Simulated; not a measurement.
Results of a calculation; reference values are marked as such.
Np4+, configuration [Xe] 4f14 5d10 5f3 6s1.75 6p6 7p0.25 (fractional occupations, a model configuration). Code: a radial shooting solver on a logarithmic mesh with Libxc functionals. Model: Dirac Kohn-Sham, PBEsol, spin-unpolarised, spherical densities, finite nucleus; open shells are shared between the two j in proportion to 2j + 1; Fermi nuclear charge, rms radius 5.7436 fm.

Unscreened Slater integrals over Kohn-Sham orbitals (cm^-1). Large and small components are both included.

integral,value
"F0(7p3/2,7p3/2)",53368
"F2(7p3/2,7p3/2)",29596
"F0(7p3/2,7p1/2)",55687
"G2(7p3/2,7p1/2)",29222
"F0(7p3/2,5f7/2)",67882
"F2(7p3/2,5f7/2)",15776
"G2(7p3/2,5f7/2)",4261.7
"G4(7p3/2,5f7/2)",3964.4
"F0(7p3/2,5f5/2)",68019
"F2(7p3/2,5f5/2)",15505
"G2(7p3/2,5f5/2)",4172.8
"G4(7p3/2,5f5/2)",3879.4
"F0(7p1/2,7p1/2)",58569
"F0(7p1/2,5f7/2)",73704
"G4(7p1/2,5f7/2)",4782.6
"F0(7p1/2,5f5/2)",73868
"G2(7p1/2,5f5/2)",5032.3
"F0(5f7/2,5f7/2)",155730
"F2(5f7/2,5f7/2)",78146
"F4(5f7/2,5f7/2)",51080
"F6(5f7/2,5f7/2)",37493
"F0(5f7/2,5f5/2)",157250
"F2(5f7/2,5f5/2)",78897
"F4(5f7/2,5f5/2)",51578
"G2(5f7/2,5f5/2)",78810
"G4(5f7/2,5f5/2)",51531
"G6(5f7/2,5f5/2)",37830
"F0(5f5/2,5f5/2)",158820
"F2(5f5/2,5f5/2)",79713
"F4(5f5/2,5f5/2)",52131

The calculation behind this took 0.2 s (wall time) on one thread of Arm Neoverse V2. The host was shared with other jobs, which can slow a run.
